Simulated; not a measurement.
Question: Numerical settings for the curium ion Cm+, [Rn] 5f7 7s2. Method: scalar-relativistic Kohn-Sham, PBE, spin-polarised, spherical densities, finite nucleus; open shells are filled with parallel spins first (spin-orbit coupling, left out, can overturn this in heavy ions); Fermi nuclear charge, rms radius 5.8153 fm; computed with a radial shooting solver on a logarithmic mesh with Libxc functionals. The defaults (mesh step 0.008 in ln r, mesh end at 40 bohr or more with all orbitals vanishing there, Anderson mixing 0.5 over 9 steps, residual threshold near 1e-9 with the energy settled to 1e-9 hartree or 1e-11 of itself, here a cap of 64 iterations) give E = -31199.307 hartree and 7s at -10.203 eV in 15 iterations. Times are rough (one thread of a shared host). One setting is changed at a time: mesh step in ln r 0.02; mesh step in ln r 0.08; mesh step in ln r 0.05; mesh end (bohr) 3; mesh end (bohr) 5; residual threshold 0.001; residual threshold 1e-16; mixing 0.2; linear mixing, mixing 0.5; linear mixing, mixing 0.05; mixing history 3; iteration cap 2. Which runs fail to converge, and which converge to a wrong energy?

Answer: Not converged within the cap: mesh step in ln r 0.08; residual threshold 1e-16; linear mixing, mixing 0.05; iteration cap 2. Settled on a wrong energy, with an occupied level pushed above zero by the early mesh end: mesh end (bohr) 3 (+3.38 hartree). Apart from these: settings that end as converged yet miss the energy by more than 1 mhartree: mesh end (bohr) 5 (+0.184 hartree).

Timing: 13 timed runs behind this (5 unconverged or failed) lasted 0.04 to 5.6 s of wall time each (median 0.39 s), on one thread of Arm Neoverse N1. The machines were shared with other jobs, which can slow a run.
